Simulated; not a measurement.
A set of 12 reactions (ligand exchange), with CCSD(T)/CBS values in kJ/mol:

| reaction | ΔE |
| --- | --- |
| `C[N]([SiH2]Cl)[GeH2][Cl]` + `C=CCN` → `C=CCN[SiH2]Cl` + `C[NH][GeH2][Cl]` | -3.7 |
| `O[Si](O)(O)[O][AlH2]` + CH₃OH → `CO[Si](O)(O)O` + `[OH][AlH2]` | 28.8 |
| `C[C](F)(Cl)[GeH3]` + `C=C[SiH2]S` → `C=C[SiH2][S][GeH3]` + `CC(F)Cl` | -81.6 |
| `[AlH2]/[N]=C\[SiH3]` + `N=C(N)[SeH]` → `N=C(N)[Se][SiH3]` + `C=[N][AlH2]` | -75.7 |
| `FC[SiH2]BS` + H₂S → `FC[SiH2]S` + `BS` | -72.7 |
| `CB(N)[SiH2]O` + `[OH][GeH3]` → `O[SiH2][O][GeH3]` + `CBN` | -157.6 |
| `FCO[SiH3]` + `OC(S)S` → `OC(S)S[SiH3]` + `OCF` | 21.3 |
| `N[SiH]([SiH3])[SeH]` + `OB(O)[TeH]` → `OB(O)[Te][SiH3]` + `N[SiH2][SeH]` | -72.4 |
| `[AlH2][SiH2][GeH3]` + `OCS[SiH3]` → `[AlH2][O]CS[SiH3]` + `[SiH3][GeH3]` | -149.4 |
| `O[SiH2]/C=C/[SiH3]` + `[AsH3]` → `[SiH3][AsH2]` + `C=C[SiH2]O` | -31.0 |
| `S=[CH][SbH2]` + `CNC` → `C[N](C)[SbH2]` + `C=S` | 12.0 |
| `[CH3][AlH][GeH3]` + `[CH3][AlH][SH]` → `[CH3][AlH][S][GeH3]` + `[CH3][AlH2]` | -17.1 |

Gas-phase electronic energies from the program, PBE0-D4/def2-TZVP geometries. CCSD(T)/CBS is the MP2 limit (def2-TZVPP, def2-QZVPP) plus CCSD(T) − MP2 in def2-TZVPP, frozen cores. This one scheme is used for every species. Double bonds are as drawn, so ΔE can hold a change between cis and trans. DFT in def2-TZVPP. B3LYP here is the variant with VWN-RPA as its local correlation; programs differ in this. Elements past krypton have def2 core potentials. For As, Ge, Sb, Se, Te outer-core shells are correlated without core-valence functions, which leaves a few kJ/mol of doubt a bond. Scalar relativity is left out up to krypton. Each species was taken in one conformer, which may not be the lowest. Close contacts that the SMILES don't draw, and that count in the energies: S···Al 2.50 Å in `[AlH2][O]CS[SiH3]`.

(1) Give the mean, mean absolute and largest difference (level minus CCSD(T)/CBS, kJ/mol) for: r2SCAN-D4, B3LYP-D4, ωB97X-V, B2PLYP, PBE, r2SCAN, HF/def2-TZVPP, MP2/def2-TZVPP, CCSD/def2-TZVPP, CCSD(T)/def2-TZVPP, HF/def2-QZVPP, MP2/def2-QZVPP, HF/CBS(def2), MP2/CBS(def2). (Estimate.)

The largest T1 diagnostic in the set is 0.017, for `S=[CH][SbH2]` (customary mark 0.02).

CCSD(T)/CBS is a level of theory with its own doubt, and the functionals carry their triple-zeta basis error, so these figures describe this set and don't rank the functionals.

## Answers

(1) The calculation gave: 
```tsv
level	mean	mean absolute	largest
r2SCAN-D4	0.3	3.5	8.3
B3LYP-D4	1.0	2.6	5.3
ωB97X-V	0.6	2.2	5.0
B2PLYP	0.4	2.7	6.3
PBE	5.3	9.9	23.6
r2SCAN	0.6	3.6	9.5
HF/def2-TZVPP	-1.7	9.2	-26.5
MP2/def2-TZVPP	-3.7	4.4	-9.7
CCSD/def2-TZVPP	1.5	2.3	5.7
CCSD(T)/def2-TZVPP	1.2	1.4	3.5
HF/def2-QZVPP	-1.8	9.4	-28.5
MP2/def2-QZVPP	-4.4	4.7	-10.4
HF/CBS(def2)	-1.8	9.5	-28.8
MP2/CBS(def2)	-4.9	5.1	-11.2
```

Wall-clock times of runs on species here (3 to 14 atoms): PBE0-D4/def2-TZVPP single point (48 runs), 0.25 to 17 s each on 2 to 4 threads, plus one NVIDIA H100 GPU for 3 of the runs; wB97X-V/def2-TZVPP single point (48 runs), 0.45 to 26 s each on 2 to 4 threads, plus one NVIDIA H100 GPU for 3 of the runs; PBE0-D4/def2-TZVP relaxation (48 runs), 0.6 s to 3.8 min each on 2 to 4 threads, plus one NVIDIA H100 GPU for 4 of the runs; PBE0-D4/def2-TZVP vibrational analysis (40 runs), 2.9 s to 6 min each on 2 to 4 threads, plus one NVIDIA H100 GPU for one of the runs. They ran on various AMD EPYC, Arm Neoverse and Intel Xeon processors (where recorded). Some hosts and some GPUs were shared, and the program was a development build.
